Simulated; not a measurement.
The numbers below are computed, except where a source is named.
Pa4+, configuration [Hg] 5f3 6p4 (not the ground configuration). Code: a radial shooting solver on a logarithmic mesh with Libxc functionals. Model: scalar-relativistic Kohn-Sham, PBEsol, spin-unpolarised, spherical densities, finite nucleus; Fermi nuclear charge, rms radius 5.6995 fm.

X-ray form factor f0, the Fourier transform of the density (f0(0) = 87):

| sin(theta)/lambda (1/angstrom) | f0 (electrons) |
|---|---|
| 0.05 | 86.160 |
| 0.1 | 83.803 |
| 0.15 | 80.347 |
| 0.2 | 76.302 |
| 0.25 | 72.108 |
| 0.3 | 68.057 |
| 0.4 | 60.838 |
| 0.5 | 54.778 |
| 0.6 | 49.598 |
| 0.8 | 41.233 |
| 1 | 34.895 |
| 1.25 | 28.734 |
| 1.5 | 23.832 |
| 2 | 17.313 |

Time and hardware: the calculation behind this needed 0.16 s of wall time on one thread (processor not recorded).
